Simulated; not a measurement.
Results of a calculation; reference values are marked as such.
All-electron atom: neutral plutonium in [Rn] 5f6 7s2. Level of theory: scalar-relativistic Kohn-Sham, SCAN, spin-unpolarised, spherical densities, finite nucleus; meta-GGA in the generalised Kohn-Sham scheme; Fermi nuclear charge, rms radius 5.8948 fm (a radial shooting solver on a logarithmic mesh with Libxc functionals).

Unscreened Slater integrals over Kohn-Sham orbitals (eV).

F0(5f,5f): 17.663
F2(5f,5f): 8.4710
F4(5f,5f): 5.4378
F6(5f,5f): 3.9600
F0(5f,7s): 7.5915
G3(5f,7s): 0.53596
F0(5f,6p): 14.980
F2(5f,6p): 6.7842
G2(5f,6p): 4.9021
G4(5f,6p): 3.5178
F0(5f,6s): 17.264
G3(5f,6s): 5.6326
F0(7s,7s): 5.9858
F0(7s,6p): 7.4442
G1(7s,6p): 0.70578
F0(7s,6s): 7.6081
G0(7s,6s): 0.27352
F0(6p,6p): 13.717
F2(6p,6p): 7.4589
F0(6p,6s): 15.101
G1(6p,6s): 9.2994
F0(6s,6s): 17.209

Derived for the open shells (J is the average intra-shell exchange parameter used in DFT+U). 5f: F4/F2 = 0.642, F6/F2 = 0.467, J = (286 F2 + 195 F4 + 250 F6)/6435 = 0.6951 eV.

Time and hardware: the run behind this needed 2.8 s (wall time) on one thread (processor not recorded).
